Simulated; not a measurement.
Neutral beryllium, configuration [He] 2s2.

Method: scalar-relativistic Kohn-Sham, r2SCAN, spin-polarised, spherical densities, finite nucleus; meta-GGA in the generalised Kohn-Sham scheme; Fermi nuclear charge, rms radius 2.519 fm; computed with a radial shooting solver on a logarithmic mesh with Libxc functionals.

Energy parts (hartree):
| part | energy |
|---|---|
| total | -14.65204 |
| kinetic | 14.59060 |
| electron-nucleus | -33.66547 |
| Hartree | 7.16549 |
| exchange-correlation | -2.74267 |

Orbitals (lengths in bohr, moments of r in powers of bohr; <r^-3> diverges for s and p1/2):
orbital,occ.,eigenvalue (hartree),<r>,<r^-3>,<1/r>,<r^2>
1s,2,-3.99230,0.4182,-,3.674,0.2382
2s,2,-0.21119,2.618,-,0.5342,8.201

The highest occupied level is 2s at -5.747 eV. The electron density at the nucleus is 35.89 e/bohr^3 (large components only). For comparison, the ionisation energy in NIST's Atomic Spectra Database is 9.323 eV (measured). In exact Kohn-Sham theory the highest level is minus the ionisation energy, but local and semilocal functionals leave it too shallow, through self-interaction and a potential that decays too fast; potentials with the right tail come closer. The density falls to 0.001 e/bohr^3 at r = 4.15 bohr. Summed over all electrons, <r^2> = 16.88 bohr^2, which gives a Langevin (diamagnetic) susceptibility term of -13.4 x 10^-6 cm^3/mol.

The calculation behind this needed 0.1 s (wall time) on one thread (processor not recorded).
